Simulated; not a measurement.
Reactions of CH₃AlFNO, SMILES `N=[C](O)[AlH][F]`.

Calculated with an electronic-structure code (gas phase, PBE0-D4/def2-TZVP geometries, no zero-point term in ΔE). CCSD(T)/CBS adds triple-zeta CCSD(T) − MP2 to the extrapolated MP2 energy (def2 sets, frozen cores). This one scheme is used for every species, atoms too. Functionals use def2-TZVPP. Open shells (•) are unrestricted, without spin–orbit coupling. Spin–orbit coupling would lower the free atoms: a little for Al, C, F, O. One conformer a species, not always the lowest.

```
                                                                             reaction  MP2/CBS(def2) (kcal/mol)  CCSD/CBS(def2) (kcal/mol)  r2SCAN-D4 (kcal/mol)  ωB97M-V (kcal/mol)
                    `N=[C](O)[AlH][F]` + `CN[SiH3]` → `C[N]([SiH3])[AlH][F]` + `N=CO`                     -29.1                      -28.3                 -28.4               -27.6
                                     `N=[C](O)[AlH][F]` + H₂ → `N=[C](O)[AlH2]` + H–F                      39.3                       37.4                  39.9                38.3
                                     `N=[C](O)[AlH][F]` + H₂ → `N=[CH][AlH][F]` + H₂O                      -6.3                       -8.6                  -2.2                -4.7
                                  `N=[C](O)[AlH][F]` → Al• + C• + F• + 3 H• + N• + O•                     751.8                      711.4                 726.8               728.7
                      `N=[C](O)[AlH][F]` + dimethyl ether → `COCC(=N)O` + `[F][AlH2]`                      -1.1                       -1.3                  -1.1                -1.5
                                `N=[C](O)[AlH][F]` + CH₄ → `[CH3][AlH][C](=N)O` + H–F                      43.1                       43.4                  44.3                43.3
`N=[C](O)[AlH][F]` + `CB(O)[SiH2][SiH3]` → `[CH3][AlH][C](=N)O` + `OB(F)[SiH2][SiH3]`                       9.3                        8.3                   7.6                 7.1
                               `N=[C](O)[AlH][F]` + `C=O` → `O=[CH][AlH][F]` + `N=CO`                       1.4                        0.8                   0.8                 0.6
                         `N=[C](O)[AlH][F]` + `C=NBC` → `C[BH][AlH][F]` + `C=NC(=N)O`                      37.6                       34.9                  37.4                36.7
                               `N=[C](O)[AlH][F]` + `C=N` → `C=NC(=N)O` + `[F][AlH2]`                       1.1                        1.3                  -0.5                 0.8
```

(1) Give the CCSD(T)/CBS values in the same order. (Estimate.)

Largest T1 diagnostic: 0.018, for Al•.

## Answers

(1) The program gave: -28.2, 37.9, -7.3, 727.1, -1.0, 42.9, 8.5, 1.1, 35.6, 1.4 kcal/mol.

Wall-clock times of runs on species here (2 to 14 atoms): PBE0-D4/def2-TZVPP single point (22 runs), 0.05 to 5.5 s each; r2SCAN-D4/def2-TZVPP single point (22 runs), 0.2 to 7.5 s each; B97M-V/def2-TZVPP single point (18 runs), 0.15 to 12 s each; PBE0-D4/def2-TZVP relaxation (22 runs), 0.15 to 89 s each; CCSD(T)/def2-TZVPP single point (22 runs), 0.1 s to 8.8 min each; PBE0-D4/def2-TZVP vibrational analysis (18 runs), 0.15 s to 4 min each. They ran on 2 to 4 threads of various AMD EPYC, Arm Neoverse and Intel Xeon processors (where recorded). Some hosts were shared, and the program was a development build.
